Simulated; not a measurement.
Consider the ligand exchange at a Ga–N bond: `O/C=[N]/[GaH2]` + `CCN` → `CC[NH][GaH2]` + `N=CO`.

Calculated with an electronic-structure code (gas phase, PBE0-D4/def2-TZVP geometries, no zero-point term in ΔE). CBS: MP2 limit from def2 TZ/QZ plus the TZ coupled-cluster correction, frozen cores. This one scheme is used for every species. DFT in def2-TZVPP. For Ga outer-core shells are correlated without core-valence functions, which leaves a few kJ/mol of doubt a bond. Scalar relativity is left out up to krypton. One conformer a species, not always the lowest.

```
        level  ΔE (kJ/mol)
      BLYP-D4        -19.1
      ωB97M-V        -19.5
    CAM-B3LYP        -17.5
HF/def2-TZVPP        -12.3
```

What does CCSD(T)/CBS give? (Estimate.)

The program gave: -23.2 kJ/mol. The listed levels differ from it by 4.1, 3.7, 5.7, 10.9 kJ/mol.

Largest T1 diagnostic among the species: 0.016.

Leaving LDA and LC-ωPBE aside and taking each functional with its dispersion term where it has one, the values, not all of them listed here, spread over 1.9 kJ/mol, from revPBE-D4 to B2PLYP. LDA lies −5.3 kJ/mol from PBE without D4. In def2-TZVPP, CCSD(T) changes the Hartree–Fock value by −9.8 kJ/mol (the triples alone add −0.8 kJ/mol) and MP2 changes it by −8.5 kJ/mol. The D4 term adds −3.2 kJ/mol with B3LYP and −1.8 kJ/mol with PBE0; it sums over pairs of atoms, weighted by their polarisabilities, and B3LYP, whose exchange is more repulsive, gets the larger term.

B3LYP here is the variant with VWN-RPA as its local correlation; programs differ in this.

CCSD(T)/CBS has its own doubt, a few kJ/mol and more with outer-core shells, so smaller differences from it don't rank the levels.

Wall-clock times of runs on species here (6 to 12 atoms): revPBE-D4/def2-TZVPP single point (4 runs), 0.75 to 3.9 s each; LC-wPBE/def2-TZVPP single point (3 runs), 0.9 to 5.5 s each; wB97M-V/def2-TZVPP single point (4 runs), 3.4 to 19 s each; PBE0-D4/def2-TZVP vibrational analysis (4 runs), 23 s to 5.7 min each. They ran on 2 to 4 threads of various AMD EPYC, Arm Neoverse and Intel Xeon processors (where recorded). Some hosts were shared with other jobs. The program was a development build.
